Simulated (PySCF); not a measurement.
Here is a job for PySCF.
```python
from pyscf import gto, scf, solvent

mol = gto.M(
    atom='''
B     0.131417   -0.022721    1.024112
H     0.320667   -0.516528    2.068896
N     0.083926   -0.839862   -0.115697
C    -0.133164   -0.468260   -1.495896
H     0.213927   -1.832676   -0.007553
H    -1.026745   -0.956453   -1.898159
H     0.722066   -0.751409   -2.118023
H    -0.269910    0.609423   -1.578541
O    -0.027990    1.318213    1.006722
H    -0.181664    1.704136    0.144296
''',
    basis='6-31g',
    charge=0,
    spin=0,
    verbose=4,
)

mf = scf.RHF(mol)
mf = mf.PCM()
mf.with_solvent.method = 'C-PCM'
mf.with_solvent.eps = 7.4257
mf.kernel()
mf.analyze()
```

Task: Predict the nuclear repulsion energy from HF/6-31G, C-PCM(tetrahydrofuran) (PySCF).

Result: 117.1678 Eh

Task: Estimate the number of basis functions that HF/6-31G, C-PCM(tetrahydrofuran) returns for this input.

Result: 48

Task: What is the computed HOMO energy (HF/6-31G, C-PCM(tetrahydrofuran))?

Result: -10.42 eV

Task: What is the computed HOMO-LUMO gap (HF/6-31G, C-PCM(tetrahydrofuran))?

Result: 16.35 eV

Task: Estimate the dipole moment that HF/6-31G, C-PCM(tetrahydrofuran) returns for this input.

Result: 3.97 D

Task: Predict the total energy from HF/6-31G, C-PCM(tetrahydrofuran).

Result: -195.3669 Eh
